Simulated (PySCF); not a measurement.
Ranking problems on computed properties.

Each SMILES stands for a single optimised conformer of the isolated species, non-relativistic unless stated. Electronic properties by PySCF.

The conformers computed, where there is a choice (atom-mapped SMILES and torsion angles):
- `[CH2:1]=[CH:2][c:3]1[n:4][nH:5][c:6]([O:7][SiH3:8])[n:9]1`: C1–C2–C3–N4 180°, N5–C6–O7–Si8 180°
- `[NH2:1][Si@@H:2]([CH2:3][SiH3:4])[C:5]([F:6])([F:7])[F:8]`: N1–Si2–C3–Si4 167°, N1–Si2–C5–F6 161°, H–N1–Si2–C3 -155°, H–N1–Si2–C3 59°
- `[CH3:1][Si@H:2]([SiH2:3][NH2:4])[C:5]([F:6])([F:7])[F:8]`: C1–Si2–Si3–N4 66°, C1–Si2–C5–F6 65°, H–N4–Si3–Si2 -169°, H–N4–Si3–Si2 53°
- `[O:1]=[CH:2][SiH2:3][CH2:4][c:5]1[n:6][cH:7][n:8][nH:9]1`: O1–C2–Si3–C4 6°, C2–Si3–C4–C5 -69°, Si3–C4–C5–N6 -105°
- `[CH3:1][CH2:2][CH:3]([C:4]#[O+:5])[CH2:6][CH3:7]`: C1–C2–C3–C4 -69°, C2–C3–C6–C7 -172°
- `[F:1][SiH2:2][C:3]([F:4])([F:5])[CH2:6][NH:7][SiH3:8]`: F1–Si2–C3–F4 145°, Si2–C3–C6–N7 -59°, C3–C6–N7–Si8 -78°
- `[CH3:1][C:2](=[S:3])[S:4][SiH2:5][CH2:6][SiH3:7]`: C1–C2–S4–Si5 177°, C2–S4–Si5–C6 -179°, S4–Si5–C6–Si7 63°
- `[NH2:1][SiH2:2][SiH2:3][CH2:4][C:5]([F:6])([F:7])[F:8]`: N1–Si2–Si3–C4 63°, Si2–Si3–C4–C5 72°, Si3–C4–C5–F6 180°, H–N1–Si2–Si3 50°, H–N1–Si2–Si3 -171°
- `[CH2:1]=[N:2][Si@:3]([NH2:4])([CH:5]=[O:6])[CH2:7][C:8]#[N:9]`: C1–N2–Si3–N4 133°, N2–Si3–C5–O6 -38°, N2–Si3–C7–C8 -78°, H–N4–Si3–N2 75°, H–N4–Si3–N2 -64°
- `[CH3:1][NH:2][SiH2:3][SiH2:4][C:5]([F:6])([F:7])[F:8]`: C1–N2–Si3–Si4 57°, N2–Si3–Si4–C5 180°, Si3–Si4–C5–F6 -179°
- `[F:1][C:2]([F:3])([F:4])[SiH2:5][CH2:6][NH:7][SiH3:8]`: F1–C2–Si5–C6 61°, C2–Si5–C6–N7 64°, Si5–C6–N7–Si8 88°
- `[CH3:1][C:2]#[C:3][C@@H:4]1[SiH2:5][CH2:6][Si@@H:7]1[CH2:8][CH3:9]`: C6–Si7–C8–C9 -171°
- `[CH3:1][SiH2:2][CH2:3][C@H:4]([SiH3:5])[C:6]([CH3:7])=[O:8]`: C1–Si2–C3–C4 -175°, Si2–C3–C4–Si5 -174°, C3–C4–C6–C7 -149°
- `[O:1]=[C:2]([OH:3])/[CH:4]=[CH:5]/[CH2:6][N:7]([SiH3:8])[SiH3:9]`: O1–C2–C4–C5 -2°, C4–C5–C6–N7 -123°, C5–C6–N7–Si8 -87°, H–O3–C2–O1 0°

(1) Rank by static isotropic polarisability, highest first (B3LYP/def2-SVPD at GFN2-xTB geometries).
A. `C=Cc1n[nH]c(O[SiH3])n1`
B. `C[Si@H]([SiH2]N)C(F)(F)F`
C. `CCC(C#[O+])CC`
D. `O=C[SiH2]Cc1ncn[nH]1`
E. `FC(F)(CN[SiH3])[SiH2]F`
F. `CC(=S)S[SiH2]C[SiH3]`
G. `N[Si@@H](C[SiH3])C(F)(F)F`

(2) Give the two extremes of that set as polarisability volumes in Å³.

(3) Rank by lowest triplet excitation (Tamm–Dancoff), highest first (TDA B3LYP/def2-SVPD at GFN2-xTB geometries).
A. `C([Si@@H](N)C[SiH3])(F)(F)F`
B. `O=C[SiH2]Cc1ncn[nH]1`
C. `CN[SiH2][SiH2]C(F)(F)F`
D. `CC(=S)S[SiH2]C[SiH3]`
E. `C=N[Si@](N)(C=O)CC#N`
F. `N[SiH2][SiH2]CC(F)(F)F`

(4) Give the two extremes of that set in kJ/mol.

(5) Rank by electronic spatial extent ⟨r²⟩ about the centre of nuclear charge, lowest first (B3LYP/def2-SVPD at GFN2-xTB geometries).
A. `C=Cc1n[nH]c(O[SiH3])n1`
B. `O=C[SiH2]Cc1ncn[nH]1`
C. `CN[SiH2][SiH2]C(F)(F)F`
D. `N([SiH3])C[SiH2]C(F)(F)F`

(6) Give the two extremes of that set in Å².

(7) Rank by smallest rotational constant, lowest first (GFN2-xTB).
A. `CC(=S)S[SiH2]C[SiH3]`
B. `[SiH3][C@H](C(C)=O)C[SiH2]C`
C. `O=C[SiH2]Cc1ncn[nH]1`
D. `CC#C[C@@H]1[SiH2]C[Si@@H]1CC`
E. `O=C(O)/C=C/CN([SiH3])[SiH3]`
F. `C[Si@H]([SiH2]N)C(F)(F)F`
G. `CCC(C#[O+])CC`

(8) By how much do the two ends of that ranking differ?

(9) Rank by HOMO energy, highest first (B3LYP/def2-SVPD at GFN2-xTB geometries).
A. `c1n[nH]c(n1)C[SiH2]C=O`
B. `C[Si@H]([SiH2]N)C(F)(F)F`
C. `CN[SiH2][SiH2]C(F)(F)F`
D. `C=N[Si@](N)(C=O)CC#N`

(10) Rank by HOMO–LUMO gap, highest first (B3LYP/def2-SVPD at GFN2-xTB geometries).
A. `C=N[Si@](N)(C=O)CC#N`
B. `CC(=S)S[SiH2]C[SiH3]`
C. `N[Si@@H](C[SiH3])C(F)(F)F`
D. `CN[SiH2][SiH2]C(F)(F)F`
E. `C[Si@H]([SiH2]N)C(F)(F)F`
F. `C=CC1=NNC(O[SiH3])=N1`

Results:

(1) F (135.7 au), A (98.7 au), D (93.9 au), B (91.4 au), G (88.1 au), E (84.7 au), C (69.6 au).

(2) `CCC(C#[O+])CC`: 10.32 Å³; `CC(=S)S[SiH2]C[SiH3]`: 20.11 Å³.

(3) A (5.93 eV), F (5.27 eV), C (4.59 eV), B (2.62 eV), D (2.40 eV), E (2.26 eV).

(4) `C=N[Si@](N)(C=O)CC#N`: 218 kJ/mol; `N[Si@@H](C[SiH3])C(F)(F)F`: 572 kJ/mol.

(5) B (1437 bohr²), A (1621 bohr²), D (1773 bohr²), C (1865 bohr²).

(6) `O=C[SiH2]Cc1ncn[nH]1`: 402 Å²; `CN[SiH2][SiH2]C(F)(F)F`: 522 Å².

(7) E (0.455 GHz), A (0.515 GHz), D (0.594 GHz), B (0.651 GHz), F (0.708 GHz), C (0.793 GHz), G (1.330 GHz).

(8) By 0.875 GHz, between `CCC(C#[O+])CC` and `O=C(O)/C=C/CN([SiH3])[SiH3]`.

(9) D (-6.71 eV), C (-6.91 eV), A (-7.08 eV), B (-7.46 eV).

(10) C (7.33 eV), E (6.46 eV), D (5.83 eV), F (5.64 eV), A (4.34 eV), B (4.07 eV).

Timing: 14 timed runs behind this (inputs of 16 to 23 atoms) needed 55 s to 1.9 min of wall time each (median 1.7 min), on one thread of Arm Neoverse N1 or Arm Neoverse V2. The hosts were shared, so the times are rough.
